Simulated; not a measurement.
Z-matrix (Å, degrees):
```
C
Si 1 1.857
H 1 1.094 2 110.1
H 1 1.093 2 111.1 3 119.2
H 1 1.091 2 110.5 3 -119.9
N 2 1.761 1 121.2 3 86.3
C 2 1.776 1 124.3 3 137.8
H 2 1.483 1 112.4 3 -62.5
N 7 1.339 2 161.6 1 73.8
H 9 1.009 7 118.9 2 178.2
H 9 1.002 7 120.3 2 15.6
```

The species carries charge 0 and has multiplicity 1.

(1) List the r2SCAN/def2-TZVPP orbital energies in eV. (Best estimate.)

Answers

(1) The calculation gave: Occupied: -1790.95, -386.04, -384.30, -274.55, -272.80, -141.38, -96.27, -96.23, -96.20, -24.89, -22.78, -18.31, -15.03, -14.07, -12.17, -10.72, -10.51, -10.07, -9.82, -8.46, -8.19, -6.17, -5.24. Lowest empty: -0.24, -0.06, 0.97, 1.32, 1.73, 2.31, 2.93, 3.05.
